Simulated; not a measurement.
Species: Br. Configuration: [Ar] 3d10 4s2 4p4.5 5p0.5 (fractional occupations, a model configuration). All-electron calculation, scalar-relativistic Kohn-Sham, PBE, spin-unpolarised, spherical densities, point nucleus. Program: a radial shooting solver on a logarithmic mesh with Libxc functionals.

Normalised radial functions P(r) = r R(r), r in bohr:

r              4s
0.003253   0.0546
0.003817   0.0624
0.004516   0.0715
0.005299   0.0811
0.006268   0.0919
0.007356   0.1029
0.008633   0.1143
0.01021    0.1263
0.01198    0.1373
0.01418    0.1474
0.01664    0.1548
0.01952    0.1588
0.02309    0.1577
0.0271     0.1499
0.03206    0.1327
0.03762    0.1060
0.04415    0.0683
0.05222    0.0166
0.06129   -0.0426
0.0725    -0.1112
0.08508   -0.1759
0.09984   -0.2309
0.1181    -0.2656
0.1386    -0.2645
0.1639    -0.2171
0.1924    -0.1245
0.2258     0.0077
0.2671     0.1686
0.3134     0.3120
0.3678     0.4097
0.4351     0.4277
0.5106     0.3451
0.604      0.1572
0.7088    -0.0910
0.8318    -0.3633
0.9839    -0.6211
1.155     -0.7957
1.366     -0.8758
1.603     -0.8484
1.881     -0.7370
2.225     -0.5671
2.611     -0.3953
3.089     -0.2392
3.625     -0.1307
4.254     -0.0624
5.032     -0.0243
5.905     -0.0082
6.985     -0.0021
8.197     -0.0005
9.619     -0.0001
11.38     0.0000
13.35     0.0000
15.8      0.0000
18.54     0.0000
21.75     0.0000
25.73     0.0000
30.2      0.0000
35.72     0.0000
41.92      0.0000

4s: eigenvalue -23.487 eV, 3 radial nodes at r = 0.0548, 0.224, 0.671 bohr, <r> = 1.66 bohr, 90 % of the charge inside 2.46 bohr.

Time and hardware: the run behind this needed 0.12 s of wall time on one thread (processor not recorded).
